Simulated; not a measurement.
Reactions of C2H4BNO, SMILES `BC(=O)N=C`.

Calculated with an electronic-structure code (gas phase, PBE0-D4/def2-TZVP geometries, no zero-point term in ΔE). CCSD(T)/CBS adds triple-zeta CCSD(T) − MP2 to the extrapolated MP2 energy (def2 sets, frozen cores). This one scheme is used for every species, atoms too. Functionals use def2-TZVPP. Open shells (•) are unrestricted, without spin–orbit coupling. Spin–orbit coupling would lower the free atoms: a little for B, C, O. Bonds to Ga are less sure, by a few kJ/mol each and by 10 to 20 or more in all where they break to atoms, as the def2 sets lack core-valence functions. Scalar relativity is left out up to krypton. One conformer a species, not always the lowest. Close contacts that the SMILES don't draw, and that count in the energies: O···B 1.66 Å in `BC(=O)N=C`.

```json
{"reaction": "`BC(=O)N=C` → B• + 2 C• + 4 H• + N• + O•", "CCSD(T)/CBS(def2) (kcal/mol)": "866.4"}
{"reaction": "`BC(=O)N=C` + `F[SiH2]F` → `B[SiH](F)F` + `C=NC=O`", "CCSD(T)/CBS(def2) (kcal/mol)": "7.1"}
{"reaction": "`BC(=O)N=C` + `O[Si](O)(O)O` → `BO[Si](O)(O)O` + `C=NC=O`", "CCSD(T)/CBS(def2) (kcal/mol)": "-31.4"}
{"reaction": "`BC(=O)N=C` + H₂ → `C=NC=O` + BH₃", "CCSD(T)/CBS(def2) (kcal/mol)": "-3.8"}
{"reaction": "`BC(=O)N=C` + `F[SiH2]N[SiH3]` → `BN([SiH3])[SiH2]F` + `C=NC=O`", "CCSD(T)/CBS(def2) (kcal/mol)": "?"}
{"reaction": "`BC(=O)N=C` + `CNC` → `BN(C)C` + `C=NC=O`", "CCSD(T)/CBS(def2) (kcal/mol)": "-39.7"}
{"reaction": "`BC(=O)N=C` + `OBCl` → `C=NC(=O)OBCl` + BH₃", "CCSD(T)/CBS(def2) (kcal/mol)": "?"}
{"reaction": "`BC(=O)N=C` + `BNC` → `BN(B)C` + `C=NC=O`", "CCSD(T)/CBS(def2) (kcal/mol)": "-24.0"}
{"reaction": "`BC(=O)N=C` + `[NH2][GaH2]` → `B[NH][GaH2]` + `C=NC=O`", "CCSD(T)/CBS(def2) (kcal/mol)": "-32.3"}
{"reaction": "`BC(=O)N=C` + H₂O → `BC(=O)O` + `C=N`", "CCSD(T)/CBS(def2) (kcal/mol)": "?"}
```

Question: Fill in the missing values. (Best estimate.)

Answer: The calculation gave: `BC(=O)N=C` + `F[SiH2]N[SiH3]` → `BN([SiH3])[SiH2]F` + `C=NC=O`: -29.1 kcal/mol; `BC(=O)N=C` + `OBCl` → `C=NC(=O)OBCl` + BH₃: +8.7 kcal/mol; `BC(=O)N=C` + H₂O → `BC(=O)O` + `C=N`: -7.4 kcal/mol.

Largest T1 diagnostic: 0.019, for `BC(=O)O`.

Wall-clock times of runs on species here (2 to 12 atoms): PBE0-D4/def2-TZVPP single point (21 runs), 0.05 to 6 s each on 2 to 4 threads; CCSD(T)/def2-TZVPP single point (21 runs), 0.1 s to 4.6 min each on 2 to 4 threads, plus one NVIDIA H100 GPU for 3 of the runs; PBE0-D4/def2-TZVP relaxation (21 runs), 0.15 to 77 s each on 2 to 4 threads, plus one NVIDIA H100 GPU for one of the runs; PBE0-D4/def2-TZVP vibrational analysis (20 runs), 0.15 s to 5 min each on 2 to 4 threads, plus one NVIDIA H100 GPU for one of the runs. They ran on various AMD EPYC, Arm Neoverse and Intel Xeon processors (where recorded). Some hosts and some GPUs were shared, so the times are rough. The program was a development build.
